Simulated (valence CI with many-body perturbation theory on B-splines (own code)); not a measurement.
## Energy levels of Fr⁸⁰⁺

Computed by valence CI with perturbative core correlation (CI+MBPT): five valence electrons over a frozen Dirac-Fock core [He], a basis of 11 s, 11 p, 10 d, 8 f, 5 g, 2 h functions for each j, with the one-electron correlation potential Σ1, the two-electron term Σ2, the three-electron term Σ3, Breit, model QED; selected CI, second order for the rest, scaled by the run's own slope (own B-spline code, finite nucleus).

No measured spectrum was set against this ion. As an estimate, large intervals hold to a few tenths of a per cent, small ones and those within an open d or f shell to about a per cent. Among the levels kept, up to 7900 cm⁻¹ of a level comes from second order outside the variational space, and about a tenth of that is noise between levels of different J, which matters for small intervals.

Levels 136 to 180 of 210, with energies above the lowest level, (2s^2 2p1/2^2 2p3/2) J=3/2. "Leading %" is the weight of the configuration and term that name the level; weights of strongly mixed levels are sums over their largest components and can fall short. In the jj column 3d3/2^4 stands for four electrons in 3d with j = 3/2. Lifetimes count E1, E2, E3, M1 and M2 decay at the calculated energies, and are blank where another channel may lead or the interval is too uncertain; long ones can be off by a factor of two.

| No. | Configuration | Term | J | E (eV) | Leading % | g | Leading jj | Lifetime |
| --- | --- | --- | --- | --- | --- | --- | --- | --- |
| 136 | 2s²2p²3d | ²F | 7/2 | 19598 | 44 | 1.241 | 2s^2 2p3/2^2 3d5/2 (87 %) | 108 fs |
| 137 | 2s²2p²3d | ²P | 1/2 | 19617 | 61 | 1.120 | 2s^2 2p3/2^2 3d5/2 (97 %) | 615 as |
| 138 | 2s2p³3p | ⁴P | 3/2 | 19626 | 31 | 1.312 | 2s 2p1/2 2p3/2^2 3p3/2 (95 %) | 1.08 fs |
| 139 | 2s2p³3p | ⁴F | 9/2 | 19628 | 85 | 1.279 | 2s 2p1/2 2p3/2^2 3p3/2 (85 %) | 41.8 fs |
| 140 | 2s2p³3p | ⁴D | 7/2 | 19629 | 60 | 1.274 | 2s 2p1/2 2p3/2^2 3p3/2 (93 %) | 3.02 fs |
| 141 | 2s²2p²3d | ²D | 5/2 | 19647 | 56 | 1.198 | 2s^2 2p3/2^2 3d5/2 (97 %) | 282 as |
| 142 | 2s²2p²3d | ²P | 3/2 | 19649 | 37 | 1.229 | 2s^2 2p3/2^2 3d5/2 (83 %) | 267 as |
| 143 | 2s2p³3p | ²P | 3/2 | 19655 | 49 | 1.385 | 2s 2p1/2 2p3/2^2 3p3/2 (89 %) | 857 as |
| 144 | 2s²2p²5s | ⁴P | 1/2 | 19660 | 45 | 1.993 | 2s^2 2p1/2^2 5s (100 %) | 4.37 fs |
| 145 | 2s2p³3p | ²D | 5/2 | 19677 | 56 | 1.206 | 2s 2p1/2 2p3/2^2 3p3/2 (99 %) | 1.12 fs |
| 146 | 2s²2p²5p | ²P° | 1/2 | 19688 | 47 | 0.655 | 2s^2 2p1/2^2 5p1/2 (100 %) | 5.85 fs |
| 147 | 2s²2p²3d | ²D | 5/2 | 19696 | 64 | 1.181 | 2s^2 2p3/2^2 3d5/2 (96 %) | 466 as |
| 148 | 2s2p³3d | ⁶D° | 3/2 | 19710 | 42 | 1.344 | 2s 2p1/2 2p3/2^2 3d3/2 (100 %) | 2.22 fs |
| 149 | 2s2p³3d | ⁶D° | 1/2 | 19711 | 49 | 2.249 | 2s 2p1/2 2p3/2^2 3d3/2 (100 %) | 1.35 fs |
| 150 | 2s2p³3d | ⁶D° | 5/2 | 19714 | 34 | 1.226 | 2s 2p1/2 2p3/2^2 3d3/2 (99 %) | 1.38 fs |
| 151 | 2s2p³3d | ⁴G° | 7/2 | 19722 | 35 | 1.181 | 2s 2p1/2 2p3/2^2 3d3/2 (99 %) | 768 as |
| 152 | 2s2p³3p | ⁴P | 3/2 | 19727 | 31 | 1.371 | 2s 2p1/2 2p3/2^2 3p3/2 (100 %) | 2.69 fs |
| 153 | 2s2p³3p | ²P | 1/2 | 19744 | 74 | 0.682 | 2s 2p1/2 2p3/2^2 3p3/2 (99 %) | 7.92 fs |
| 154 | 2s2p³3p | ⁴P | 5/2 | 19745 | 52 | 1.318 | 2s 2p1/2 2p3/2^2 3p3/2 (100 %) | 1.35 fs |
| 155 | 2s2p³3p | ²F | 7/2 | 19750 | 79 | 1.147 | 2s 2p1/2 2p3/2^2 3p3/2 (100 %) | 1.51 fs |
| 156 | 2s2p³3p | ⁴P | 3/2 | 19755 | 37 | 1.342 | 2s 2p1/2 2p3/2^2 3p3/2 (100 %) | 2.54 fs |
| 157 | 2s2p³3d | ²G° | 9/2 | 19756 | 48 | 1.116 | 2s 2p1/2 2p3/2^2 3d3/2 (100 %) | 25.8 fs |
| 158 | 2s2p³3p | ²D | 5/2 | 19760 | 48 | 1.217 | 2s 2p1/2 2p3/2^2 3p3/2 (98 %) | 5.52 fs |
| 159 | 2s2p³3p | ²D | 3/2 | 19769 | 35 | 1.273 | 2s 2p1/2 2p3/2^2 3p3/2 (100 %) | 1.85 fs |
| 160 | 2s2p³3d | ⁴F° | 7/2 | 19770 | 39 | 1.211 | 2s 2p1/2 2p3/2^2 3d3/2 (99 %) | 358 as |
| 161 | 2s2p³3p | ²P | 1/2 | 19772 | 46 | 1.341 | 2s 2p1/2 2p3/2^2 3p3/2 (99 %) | 1.01 fs |
| 162 | 2s2p³3p | ²D | 5/2 | 19774 | 48 | 1.234 | 2s 2p1/2 2p3/2^2 3p3/2 (98 %) | 5.74 fs |
| 163 | 2s2p³3d | ⁴D° | 5/2 | 19775 | 41 | 1.319 | 2s 2p1/2 2p3/2^2 3d3/2 (99 %) | 295 as |
| 164 | 2s2p³3d | ⁴P° | 3/2 | 19783 | 44 | 1.597 | 2s 2p1/2 2p3/2^2 3d3/2 (100 %) | 245 as |
| 165 | 2s2p³3p | ²D | 3/2 | 19807 | 48 | 1.016 | 2s 2p1/2 2p3/2^2 3p3/2 (99 %) | 2.59 fs |
| 166 | 2s2p³3p | ²P | 1/2 | 19807 | 60 | 1.346 | 2s 2p1/2 2p3/2^2 3p3/2 (100 %) | 2.56 fs |
| 167 | 2s2p³3d | ⁴F° | 3/2 | 19845 | 64 | 0.606 | 2s 2p1/2 2p3/2^2 3d3/2 (99 %) | 1.70 fs |
| 168 | 2s2p³3d | ⁴D° | 1/2 | 19870 | 75 | 0.415 | 2s 2p1/2 2p3/2^2 3d3/2 (95 %) | 1.25 fs |
| 169 | 2s2p³3d | ²F° | 5/2 | 19871 | 28 | 0.917 | 2s 2p1/2 2p3/2^2 3d3/2 (99 %) | 2.30 fs |
| 170 | 2s2p³3d | ²G° | 7/2 | 19873 | 72 | 0.926 | 2s 2p1/2 2p3/2^2 3d3/2 (99 %) | 7.41 fs |
| 171 | 2s2p³3d | ⁴D° | 3/2 | 19874 | 37 | 0.859 | 2s 2p1/2 2p3/2^2 3d3/2 (99 %) | 1.39 fs |
| 172 | 2s²2p²5p | ²P° | 3/2 | 19876 | 36 | 1.326 | 2s^2 2p1/2^2 5p3/2 (100 %) | 10.6 fs |
| 173 | 2s2p³3d | ²F° | 5/2 | 19887 | 32 | 0.991 | 2s 2p1/2 2p3/2^2 3d3/2 (98 %) | 3.24 fs |
| 174 | 2s²2p²5d | ²D | 3/2 | 19896 | 44 | 0.791 | 2s^2 2p1/2^2 5d3/2 (100 %) | 3.58 fs |
| 175 | 2s2p³3d | ²P° | 1/2 | 19898 | 44 | 0.943 | 2s 2p1/2 2p3/2^2 3d3/2 (95 %) | 259 as |
| 176 | 2s2p³3d | ²F° | 5/2 | 19899 | 43 | 1.011 | 2s 2p1/2 2p3/2^2 3d3/2 (98 %) | 275 as |
| 177 | 2s2p³3d | ²D° | 3/2 | 19902 | 29 | 1.153 | 2s 2p1/2 2p3/2^2 3d3/2 (98 %) | 257 as |
| 178 | 2s2p³3d | ²D° | 3/2 | 19907 | 42 | 1.007 | 2s 2p1/2 2p3/2^2 3d3/2 (99 %) | 282 as |
| 179 | 2s2p³3d | ⁶D° | 9/2 | 19909 | 51 | 1.344 | 2s 2p1/2 2p3/2^2 3d5/2 (100 %) | 63.5 fs |
| 180 | 2s2p³3d | ²P° | 1/2 | 19916 | 40 | 0.784 | 2s 2p1/2 2p3/2^2 3d3/2 (98 %) | 268 as |

Where two levels of one J and parity lie close, their mixing, g and order are uncertain.

The run behind this took 2.3 min on one thread of Arm Neoverse V1. The host was shared, so the time is rough.
